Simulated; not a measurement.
Task: Species: Pu4+. Configuration: [Rn] 5f4 (the NIST ground configuration). Method: scalar-relativistic Kohn-Sham, revPBE, spin-polarised, spherical densities, finite nucleus; open shells are filled with parallel spins first (spin-orbit coupling, left out, can overturn this in heavy ions); Fermi nuclear charge, rms radius 5.8948 fm; computed with a radial shooting solver on a logarithmic mesh with Libxc functionals. Some entries of the table are withheld. Estimate them.

orbital  occ.  eigenvalue (eV)  <r> (bohr)
1s down     1        -122220.6     0.01322
1s up       1        -122220.6     0.01322
2s up       1        -23079.13     0.05549
2s down     1        -23079.12     0.05549
2p up       3        -19049.17     0.05200
2p down     3        -19049.16     0.05200
3s up       1        -5900.585      0.1432
3s down     1        -5900.128      0.1432
3p up       3        -4787.079      0.1479
3p down     3        -4786.600      0.1479
3d up       5        -3849.399      0.1347
3d down     5        -3849.027      0.1347
4s up       1        -1554.306      0.3093
4s down     1        -1554.016      0.3094
4p up       3        -1190.606      0.3340
4p down     3        -1190.369      0.3340
4d up       5        -834.5135      0.3461
4d down     5        -834.2519      0.3461
4f up       7        -461.2539      0.3404
4f down     7        -460.8225      0.3403
5s up       1        -381.6058      0.6397
5s down     1        -380.1282      0.6385
5p up       3        -267.9953      0.7204
5p down     3        -266.0267      0.7187
5d up       5        -150.7137         (1)
5d down     5        -148.2660         (2)
6s up       1              (3)       1.375
6s down     1              (4)       1.385
6p up       3         -61.5752       1.652
6p down     3         -59.7695       1.671
5f up       4         -44.1478         (5)
5f down     0         -41.6123         (6)

Result: 
(1) 5d up <r> (bohr): 0.8393
(2) 5d down <r> (bohr): 0.8371
(3) 6s up eigenvalue (eV): -90.4959
(4) 6s down eigenvalue (eV): -88.0830
(5) 5f up <r> (bohr): 1.219
(6) 5f down <r> (bohr): 1.236

Time and hardware: the run behind this took 0.26 s of wall time on one thread (processor not recorded).
